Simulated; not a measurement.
The gradient vanishes at this geometry of RuF6.

```xyz
7

Ru     0.0141    -0.1310    -0.1042
F      1.1644    -0.4850    -1.4631
F     -0.9142     0.7680     1.4164
F     -1.1377     0.7494    -1.2358
F     -0.9328    -1.6726    -0.2527
F      0.6540     1.6560     0.5114
F      1.1522    -0.8849     1.1281
```
Charge 0, spin multiplicity 5.

Minimum or saddle, according to B3LYP (VWN5)/def2-TZVP with def2 ECPs, unrestricted?

Minimum. Modes (cm⁻¹): 138, 198, 201, 238, 242, 246, 247, 270, 311, 363, 527, 652, 700, 719, 722. At this level the state lies 92.7 kJ/mol above the end found at multiplicity 3. At this point <S²> = 6.01. Spin–orbit coupling is left out, which matters for heavy atoms.
